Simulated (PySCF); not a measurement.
Job file and geometry (Å, from GFN2-xTB) of an NMR shielding run on SMILES F[Si@@H]([SiH3])[SiH2]CBr, CH₈BrFSi₃, PySCF, GIAO PBE0/pcSseg-1 NMR shielding, non-relativistic, gas phase; density fitting, a coarse starting grid and PySCF grid level 2 are the driver's defaults:

```
$ OMP_NUM_THREADS=1 python probes_run.py task.json out

{"job": {"kind": "nmr", "xc": "PBE0", "basis": "pcSseg-1"}, "charge": 0, "multiplicity": 1}
F      1.194634    -0.818376    -2.390479
Si     0.852803    -0.799453    -0.796548
Si     2.258278     0.761780     0.196539
Si    -1.446479    -0.479620    -0.756234
C     -1.876894     0.354938     0.916091
Br    -1.206857    -0.756030     2.378894
H      1.188750    -2.186282    -0.452777
H      1.799956     2.129200    -0.088737
H      2.245495     0.597199     1.650252
H      3.648140     0.676299    -0.255682
H     -2.273911    -1.693637    -0.786204
H     -2.019797     0.430537    -1.760434
H     -1.418167     1.331966     1.046948
H     -2.946630     0.451007     1.076206
```

Problem. Write the output of this run.

Solution. 
```
coarse grid: 56824 points
cycle   1  E = -3584.2455786308  dE = -1.070e+00  |g| = 8.739e-01  |ddm| = 3.400e+00
cycle   2  E = -3584.1747261433  dE =  7.085e-02  |g| = 9.659e-01  |ddm| = 1.307e+00
cycle   3  E = -3584.2999209553  dE = -1.252e-01  |g| = 2.419e-01  |ddm| = 1.017e+00
cycle   4  E = -3584.3080780618  dE = -8.157e-03  |g| = 3.460e-02  |ddm| = 1.848e-01
cycle   5  E = -3584.3081709366  dE = -9.287e-05  |g| = 8.635e-03  |ddm| = 2.924e-02
cycle   6  E = -3584.3081843759  dE = -1.344e-05  |g| = 3.698e-03  |ddm| = 1.227e-02
cycle   7  E = -3584.3081882235  dE = -3.848e-06  |g| = 6.666e-04  |ddm| = 3.898e-03
final grid: 114640 points
cycle   8  E = -3584.3082204405  dE = -1.058e-08  |g| = 7.599e-04  |ddm| = 2.070e-03
cycle   9  E = -3584.3082203679  dE =  7.259e-08  |g| = 9.323e-04  |ddm| = 1.662e-03
cycle  10  E = -3584.3082205718  dE = -2.039e-07  |g| = 1.373e-04  |ddm| = 8.813e-04
cycle  11  E = -3584.3082205760  dE = -4.210e-09  |g| = 8.071e-06  |ddm| = 1.321e-04
cycle  12  E = -3584.3082205760  dE = -5.457e-12  |g| = 3.077e-06  |ddm| = 1.421e-05
converged SCF energy = -3584.3082205760

GIAO shielding tensors (ppm)
atom      isotropic    diamagn.    paramagn.     s11        s22        s33       span
  0 F      442.500     466.196     -23.696    366.648    467.221    493.630    126.982
  1 Si     319.541     876.420    -556.879    221.780    288.553    448.291    226.511
  2 Si     465.546     880.229    -414.684    451.145    466.455    479.037     27.892
  3 Si     414.626     879.730    -465.103    384.158    403.065    456.657     72.499
  4 C      164.381     252.467     -88.087    143.725    150.727    198.690     54.964
  5 Br    2388.439    3123.797    -735.358   2060.225   2110.444   2994.648    934.422
  6 H       25.258      28.178      -2.920     22.213     25.672     27.889      5.676
  7 H       28.034      29.616      -1.581     24.682     26.678     32.743      8.061
  8 H       28.157      29.257      -1.100     24.085     27.887     32.500      8.415
  9 H       27.926      28.403      -0.477     24.569     25.199     34.010      9.442
 10 H       27.295      28.825      -1.530     23.760     25.781     32.343      8.583
 11 H       27.232      29.182      -1.950     23.559     24.747     33.391      9.832
 12 H       28.992      31.502      -2.510     23.766     26.731     36.478     12.712
 13 H       28.844      28.897      -0.053     21.843     27.182     37.506     15.663
```

Relativistic effects, spin–orbit coupling among them, are left out; they matter for Br and for the light atoms bonded to it.

Size and cost of the density-fitted run: 187 basis functions, 58 s wall time on 1 thread of an Arm Neoverse N1, shared host; peak memory 0.78 GiB.
